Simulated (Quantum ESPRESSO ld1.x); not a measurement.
Results of a calculation; reference values are marked as such.
Problem. All-electron atom: the francium ion Fr58+ in [Ar] 3d10 4s1. Level of theory: non-relativistic Kohn-Sham, LDA (Slater exchange, VWN5 correlation), spin-unpolarised, spherical densities, point nucleus; relativity is left out, which matters for an element this heavy (ld1.x of Quantum ESPRESSO 7.5). Some entries of the table are withheld. Estimate them.

orbital  occ.  eigenvalue (hartree)  r(max) (bohr)
1s          2            -3408.5734          0.012
2s          2             -684.3664          0.063
2p          6                   (1)          0.049
3s          2                   (2)          0.168
3p          6             -244.5417          0.157
3d         10                   (3)          0.122
4s          1             -130.2660          0.339
4p          0                   (4)          0.334
5s          0                   (5)            (6)

Solution. 
(1) 2p eigenvalue (hartree): -665.6837
(2) 3s eigenvalue (hartree): -253.1992
(3) 3d eigenvalue (hartree): -228.7479
(4) 4p eigenvalue (hartree): -126.4142
(5) 5s eigenvalue (hartree): -79.4302
(6) 5s r(max) (bohr): 0.579

Run time: the calculation behind this needed 1.1 s of wall time on one thread (processor not recorded).
